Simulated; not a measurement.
All-electron atom: Sg15+ in [Rn] 5f5.

All-electron calculation, scalar-relativistic Kohn-Sham, exchange-only LDA, spin-polarised, spherical densities, point nucleus; open shells are filled with parallel spins first (spin-orbit coupling, left out, can overturn this in heavy ions). Program: a radial shooting solver on a logarithmic mesh with Libxc functionals.

Energy parts (eV):
part                   energy
total             -1100123.17
kinetic            1409225.85
electron-nucleus  -2862197.13
Hartree             368392.99
exchange            -15544.88

Orbitals (lengths in bohr, moments of r in powers of bohr; r(90%) holds 90 % of the orbital's charge):
| orbital | occ. | eigenvalue (eV) | <1/r> | <r^4> | r(90%) |
|---|---|---|---|---|---|
| 1s up | 1 | -166735.6 | 165.6 | 8.676e-08 | 0.0204 |
| 1s down | 1 | -166735.6 | 165.6 | 8.676e-08 | 0.0204 |
| 2s up | 1 | -33316.22 | 39.00 | 0.00001099 | 0.0716 |
| 2s down | 1 | -33316.13 | 39.00 | 0.00001099 | 0.0716 |
| 2p up | 3 | -25921.01 | 29.08 | 0.00001218 | 0.0734 |
| 2p down | 3 | -25920.90 | 29.08 | 0.00001218 | 0.0734 |
| 3s up | 1 | -9025.939 | 14.04 | 0.0003889 | 0.174 |
| 3s down | 1 | -9024.555 | 14.04 | 0.0003889 | 0.174 |
| 3p up | 3 | -7038.697 | 11.34 | 0.0005384 | 0.189 |
| 3p down | 3 | -7037.204 | 11.34 | 0.0005384 | 0.189 |
| 3d up | 5 | -5712.220 | 10.31 | 0.0004272 | 0.179 |
| 3d down | 5 | -5710.979 | 10.31 | 0.0004270 | 0.179 |
| 4s up | 1 | -2725.767 | 6.153 | 0.007357 | 0.361 |
| 4s down | 1 | -2724.740 | 6.152 | 0.007355 | 0.361 |
| 4p up | 3 | -2081.304 | 5.119 | 0.01136 | 0.403 |
| 4p down | 3 | -2080.332 | 5.119 | 0.01134 | 0.402 |
| 4d up | 5 | -1575.948 | 4.603 | 0.01379 | 0.424 |
| 4d down | 5 | -1574.860 | 4.604 | 0.01376 | 0.424 |
| 4f up | 7 | -1086.421 | 4.262 | 0.01299 | 0.420 |
| 4f down | 7 | -1084.946 | 4.262 | 0.01294 | 0.419 |
| 5s up | 1 | -901.9665 | 2.912 | 0.1075 | 0.702 |
| 5s down | 1 | -897.8102 | 2.919 | 0.1070 | 0.701 |
| 5p up | 3 | -686.7551 | 2.442 | 0.1826 | 0.802 |
| 5p down | 3 | -681.8249 | 2.446 | 0.1821 | 0.802 |
| 5d up | 5 | -501.9989 | 2.114 | 0.2954 | 0.908 |
| 5d down | 5 | -496.7987 | 2.115 | 0.2961 | 0.909 |
| 5f up | 5 | -325.9792 | 1.763 | 0.5647 | 1.07 |
| 5f down | 0 | -320.9293 | 1.759 | 0.5763 | 1.08 |
| 6s up | 1 | -363.7322 | 1.443 | 1.381 | 1.33 |
| 6s down | 1 | -360.0794 | 1.433 | 1.408 | 1.33 |
| 6p up | 3 | -292.3202 | 1.217 | 2.448 | 1.53 |
| 6p down | 3 | -289.7081 | 1.207 | 2.505 | 1.54 |
| 6d up | 0 | -226.9122 | 1.035 | 4.476 | 1.78 |
| 6d down | 0 | -225.1760 | 1.026 | 4.591 | 1.79 |
| 7s up | 0 | -193.5104 | 0.8199 | 12.03 | 2.26 |
| 7s down | 0 | -192.5433 | 0.8165 | 12.24 | 2.28 |

The highest occupied level is 6p down at -289.71 eV. The configuration is held as typed, so some empty levels lie below it. For comparison, the ionisation energy in NIST's Atomic Spectra Database is 339 eV (theoretical). In exact Kohn-Sham theory the highest level is minus the ionisation energy, but local and semilocal functionals leave it too shallow, through self-interaction and a potential that decays too fast; potentials with the right tail come closer. The density falls to 0.001 e/bohr^3 at r = 2.27 bohr. Summed over all electrons, <r^2> = 23.65 bohr^2, which gives a Langevin (diamagnetic) susceptibility term of -18.7 x 10^-6 cm^3/mol.

Run time: the calculation behind this took 0.39 s of wall time on one thread (processor not recorded).
